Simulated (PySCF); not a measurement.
**How the electrostatic solvation energy scales with the dielectric constant**

System: CH3B(Cl)OSiH3 (CH6BClOSi), singlet, at a GFN2-xTB geometry. Level: B3LYP/6-31G in PySCF. Sums are taken with unrounded values, so a last digit can differ.

IEF-PCM at a fixed geometry gives E(solvent) - E(gas) = -2.98 kcal/mol in dimethylsulfoxide (ε = 46.826). Other solvents: acetonitrile (ε = 35.688), chloroform (ε = 4.7113).

Question: Estimate the other solvents by scaling with f(ε) = (ε - 1)/(2ε + 1) (Onsager, for a dipole).

Answer: f = 0.4842 for dimethylsulfoxide; each estimate is -2.98 × f(ε)/0.4842.
| solvent | f(ε) | estimate (kcal/mol) | IEF-PCM run (kcal/mol) |
|---|---|---|---|
| acetonitrile | 0.4793 | -2.95 | -2.95 |
| chloroform | 0.3561 | -2.19 | -2.16 |
The scaling leaves out higher multipoles, the cavity's shape and the solute's polarisation. Cavity and dispersion terms are in neither column.
